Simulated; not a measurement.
`C#C[SiH2]F` + H₂S → `C#C[SiH2]S` + H–F at 600 K and 1 bar (ligand exchange at the Si–F bond).

Gas-phase electronic energies from the program, PBE0-D4/def2-TZVP geometries. CCSD(T)/CBS is the MP2 limit (def2-TZVPP, def2-QZVPP) plus CCSD(T) − MP2 in def2-TZVPP, frozen cores. This one scheme is used for every species. Each species was taken in one conformer, which may not be the lowest.

```csv
species,CCSD(T)/CBS energy (Eh),H − E (kJ/mol),S (J/(mol·K))
`C#C[SiH2]F`,-466.78369,147.9,365.5
H₂S,-398.97279,60.8,230.9
`C#C[SiH2]S`,-765.33192,173.2,403.3
H–F,-100.39570,42.3,194.0
```

H − E and S are ideal-gas, rigid-rotor, harmonic terms from PBE0-D4/def2-TZVP, for one conformer and one mirror image of each species. 1 Eh = 2625.50 kJ/mol, R = 8.31446 J/(mol·K).

Problem. By hand: ΔE, ΔH, ΔS and ΔG.

Solution. ΔE = (-765.33192) + (-100.39570) − (-466.78369) − (-398.97279) = 0.02886 Eh = 75.8 kJ/mol. Δ(H − E) = 173.2 + 42.3 − 147.9 − 60.8 = 6.8, so ΔH = 82.6 kJ/mol. ΔS = 403.3 + 194.0 − 365.5 − 230.9 = 0.9 J/(mol·K). ΔG = 82.6 − 600 × (0.9)/1000 = 82.1 kJ/mol.

Problem. By hand: the equilibrium constant, and the temperature at which ΔG would vanish if ΔH and ΔS stayed fixed.

Solution. log₁₀ K = −ΔG/(RT ln 10) = -7.1. ΔG = 0 at ΔH/ΔS = 91778 K, far beyond where these terms or the molecules hold.

The number of gas molecules stays the same, so ΔS is small and ΔH decides. A doubt of 5 kJ/mol in ΔE shifts log₁₀ K by 0.4 here. Other conformers and mirror images would add mixing entropy, several J/(mol·K) or more a flexible species. These are equilibria of isolated gas molecules and say nothing of rates. Largest T1 diagnostic: 0.012 (customary marks: 0.02 for closed shells, 0.045 for open ones).

Wall-clock times of runs on species here (2 to 8 atoms): PBE0-D4/def2-TZVPP single point (4 runs), 0.15 to 3.2 s each; PBE0-D4/def2-TZVP relaxation (4 runs), 0.6 to 26 s each; CCSD(T)/def2-TZVPP single point (4 runs), 0.25 to 66 s each; PBE0-D4/def2-TZVP vibrational analysis (4 runs), 1.2 s to 4.4 min each. They ran on 2 threads of Arm Neoverse V1 (where recorded). Some hosts were shared, so the times are rough. The program was a development build.
